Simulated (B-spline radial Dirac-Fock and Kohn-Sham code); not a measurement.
Calculated with a radial B-spline solver, using independent-particle rates on relativistic LDA orbitals of the hole state (multipoles up to L = 3, Coulomb Auger matrix elements, transition energies from Dirac-Fock). Free neutral atoms.

Q: Order these holes by fluorescence yield, smallest first.
A. Po K (1s)
B. Th L2 (2p1/2)
C. In M5 (3d5/2)
D. Fr M4 (3d3/2)
E. Ce M4 (3d3/2)

A: C (0.000247), E (0.00122), D (0.0385), B (0.491), A (0.972).
